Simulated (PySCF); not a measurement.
Several orderings of computed values.

Species are written as SMILES; each is one conformer at its optimised geometry, gas phase, non-relativistic unless stated. Electronic properties by PySCF.

Dipoles, sizes and rotational constants follow the conformer. The torsions of the flexible species, by atom-mapped SMILES:
- `[F:1][SiH2:2][C@:3]([F:4])([Cl:5])[CH2:6][SiH3:7]`: F1–Si2–C3–F4 -165°, Si2–C3–C6–Si7 -70°
- `[CH3:1][PH2+:2][c:3]1[cH:4][cH:5][cH:6][o:7]1`: C1–P2–C3–C4 148°
- `[O:1]=[C:2]1[O:3][CH2:4][C@:5]([F:6])([CH2:7][Cl:8])[O:9]1`: C4–C5–C7–Cl8 50°
- `[CH3:1][c:2]1[cH:3][cH:4][c:5]([C:6](=[O:7])[F:8])[s:9]1`: C4–C5–C6–O7 180°
- `[F:1][CH:2]([F:3])[C:4]1([F:5])[CH2:6][CH2:7][CH2:8]1`: F1–C2–C4–F5 -77°
- `[CH3:1][O:2][SiH2:3][C:4]([O:5][CH3:6])=[C:7]([F:8])[F:9]`: C1–O2–Si3–C4 -61°, O2–Si3–C4–O5 40°, Si3–C4–O5–C6 180°

The conformers of `C#C[C@@H]1SCC(=O)[C@@H]1F` aren't listed.

Problem. Rank by HOMO energy, lowest first (CAM-B3LYP/def2-SVPD at GFN2-xTB geometries).
A. `F[SiH2][C@](F)(Cl)C[SiH3]`
B. `O=C1OC[C@](F)(CCl)O1`
C. `C1(CS[C@H]([C@H]1F)C#C)=O`
D. `C[PH2+]c1ccco1`

Solution. D (-12.72 eV), B (-10.79 eV), A (-9.91 eV), C (-8.59 eV).

Problem. Give the two extremes of that set in hartree.

Solution. `C[PH2+]c1ccco1`: -0.467 Eh; `C#C[C@@H]1SCC(=O)[C@@H]1F`: -0.316 Eh.

Problem. Rank by lowest triplet excitation (Tamm–Dancoff), lowest first (TDA CAM-B3LYP/def2-SVPD at GFN2-xTB geometries).
A. `CC1=CC=C(C(=O)F)S1`
B. `C#C[C@@H]1SCC(=O)[C@@H]1F`
C. `Clc1pc(Cl)pcc1`
D. `C1(=O)OC[C@@](CCl)(F)O1`
E. `F[SiH2][C@](F)(Cl)C[SiH3]`

Solution. C (2.63 eV), A (3.11 eV), B (3.75 eV), E (6.05 eV), D (6.67 eV).

Problem. By how much do the two ends of that ranking differ?

Solution. By 4.04 eV, between `O=C1OC[C@](F)(CCl)O1` and `Clc1ccpc(Cl)p1`.

Problem. Rank by lowest singlet excitation, highest first (TDDFT CAM-B3LYP/def2-SVPD at GFN2-xTB geometries).
A. `Cc1ccc(C(=O)F)s1`
B. `C#C[C@@H]1SCC(=O)[C@@H]1F`
C. `C[PH2+]c1ccco1`
D. `F[SiH2][C@](F)(Cl)C[SiH3]`
E. `Clc1pccc(p1)Cl`
F. `ClC[C@]1(COC(O1)=O)F`

Solution. F (7.15 eV), D (6.76 eV), C (5.54 eV), A (4.81 eV), B (4.28 eV), E (3.89 eV).

Problem. By how much do the two ends of that ranking differ?

Solution. By 3.26 eV, between `O=C1OC[C@](F)(CCl)O1` and `Clc1ccpc(Cl)p1`.

Problem. Rank by dipole moment, lowest first (CAM-B3LYP/def2-SVPD at GFN2-xTB geometries).
A. `CC1=CC=C(C(=O)F)S1`
B. `Clc1ccpc(Cl)p1`
C. `F[C@@](C[SiH3])([SiH2]F)Cl`
D. `[C@@]1(F)(CCl)COC(O1)=O`

Solution. C (1.44 D), B (2.20 D), D (3.58 D), A (5.36 D).

Problem. Give the two extremes of that set in atomic units.

Solution. `F[SiH2][C@](F)(Cl)C[SiH3]`: 0.57 au; `Cc1ccc(C(=O)F)s1`: 2.11 au.

Problem. Rank by static isotropic polarisability, lowest first (CAM-B3LYP/def2-SVPD at GFN2-xTB geometries).
A. `Cc1ccc(C(=O)F)s1`
B. `C#C[C@@H]1SCC(=O)[C@@H]1F`
C. `C[PH2+]c1ccco1`
D. `[C@@]1(CCl)(COC(O1)=O)F`

Solution. D (69.0 au), C (77.7 au), B (86.5 au), A (92.6 au).

Problem. By how much do the two ends of that ranking differ?

Solution. By 23.6 au, between `Cc1ccc(C(=O)F)s1` and `O=C1OC[C@](F)(CCl)O1`.

Problem. Rank by smallest rotational constant, lowest first (GFN2-xTB).
A. `C#CC1=CC[C@@H](F)[S@@]1=O`
B. `[SiH2]([C@](C[SiH3])(F)Cl)F`
C. `O=C1OC[C@](F)(CCl)O1`
D. `FC(F)C1(F)CCC1`
E. `CO[SiH2]C(OC)=C(F)F`
F. `C#C[C@@]1(F)CC=C[S@]1=O`

Solution. E (0.652 GHz), C (0.785 GHz), B (0.844 GHz), A (0.947 GHz), F (1.125 GHz), D (1.526 GHz).

Time and hardware: 10 timed runs behind this (inputs of 10 to 17 atoms) needed 42 s to 2.3 min of wall time each (median 92 s), on one thread of various Arm Neoverse and Intel Xeon processors (where recorded). Among them: TDDFT B3LYP/def2-SVPD (14 atoms), 77 s; TDDFT CAM-B3LYP/def2-SVPD (6 runs, 10 to 15 atoms), 92 s to 2.3 min each. Each time covers all that its run computed. Some hosts were shared with other jobs.
